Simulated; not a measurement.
A search over several starts for the lowest SCF solution of [V(NH3)4(mal)]+ (C3H14N4O4V⁺) at the given spin, in a small basis.

```yaml
crystal:
  periodic: [false, false, false]
  atoms:
    - {symbol: V, position_ang: [-0.221843, -0.221876, -0.161767]}
    - {symbol: N, position_ang: [0.005687, 0.011483, 1.937159]}
    - {symbol: H, position_ang: [-0.529789, -0.527117, 2.634610]}
    - {symbol: H, position_ang: [-0.153717, 1.024009, 2.139086]}
    - {symbol: H, position_ang: [1.019964, -0.136650, 2.141762]}
    - {symbol: N, position_ang: [-0.493908, -0.512202, -2.335513]}
    - {symbol: H, position_ang: [0.434863, -0.751079, -2.717580]}
    - {symbol: H, position_ang: [-0.726227, 0.413827, -2.728009]}
    - {symbol: H, position_ang: [-1.163201, -1.181855, -2.740485]}
    - {symbol: O, position_ang: [1.559265, -0.437688, -0.580122]}
    - {symbol: C, position_ang: [2.189016, 0.527199, 0.184184]}
    - {symbol: O, position_ang: [2.771200, 0.230233, 1.216601]}
    - {symbol: C, position_ang: [1.937343, 1.952336, -0.298044]}
    - {symbol: C, position_ang: [0.509488, 2.199516, 0.176532]}
    - {symbol: O, position_ang: [0.203203, 2.788443, 1.201523]}
    - {symbol: O, position_ang: [-0.450026, 1.553843, -0.584161]}
    - {symbol: H, position_ang: [2.025017, 2.035217, -1.399543]}
    - {symbol: H, position_ang: [2.624457, 2.645561, 0.216106]}
    - {symbol: N, position_ang: [-2.429142, -0.228851, 0.169511]}
    - {symbol: H, position_ang: [-2.773993, -0.459021, 1.113379]}
    - {symbol: H, position_ang: [-3.009587, -0.783647, -0.475883]}
    - {symbol: H, position_ang: [-2.694026, 0.757907, 0.015037]}
    - {symbol: N, position_ang: [-0.209895, -2.428101, 0.180678]}
    - {symbol: H, position_ang: [0.789199, -2.678803, 0.098498]}
    - {symbol: H, position_ang: [-0.705338, -3.014214, -0.506644]}
    - {symbol: H, position_ang: [-0.508011, -2.778467, 1.103086]}
basis:
  gaussian: {orbitals: def2-SVP, initial_orbitals: start.molden}
total_charge: 1
hamiltonian: {xc: pbe0, dispersion: d4}
output: {orbitals: {seedname: orbitals}}
```

The file start.molden holds the orbitals of an earlier run on this structure, at another level or in another basis.

```sh
$ dft run in.yaml --threads 2 --pin off --events-out ev --progress --plain --max-ram 32768MiB --backend cuda --devices 0, --max-vram 18GiB
```

Shortened log:

```
Functional definition: PBE0
3030 factors; their error is unknown
mean field evaluation 1: about -43131.9656 eV, gradient 1.2e1 eV
mean field evaluation 2: about -43132.5595 eV, gradient 8.7e-1 eV
mean field evaluation 4: about -43132.7033 eV, gradient 3.7e-1 eV
mean field evaluation 8: about -43132.7036 eV, gradient 1.6e-5 eV
mean field evaluation 16: about -43132.7036 eV, gradient 6.0e-5 eV
mean field evaluation 32: about -43132.4753 eV, gradient 2.9e0 eV
mean field -43132.70356595 eV, -1585.0976196520 hartree, gradient 2.3e-5 eV, S^2 0.000000; 5 other end points of the search recorded, 0 dependent functions left out
reference -43132.70362745 eV, -1585.0976219121 hartree; 57, 57 occupied and 198, 198 virtual orbitals, 3030 factors
Total energy: -43133.37931315 eV, -1585.1224529036 hartree
```

Hardware: 2 threads of AMD EPYC 7R13 on a shared host and a share (18 GiB) of an NVIDIA H100 80GB HBM3. Wall time 8.5 s, peak host memory 1 GiB.

The restricted singlet is unstable towards broken spin symmetry in Hartree–Fock (as tested in another run); at PBE0-D4/def2-SVP this wasn't settled. At PBE0-D4/def2-TZVP a triplet of charge 1 lies 1.88 eV below the restricted singlet, each at its own geometry.
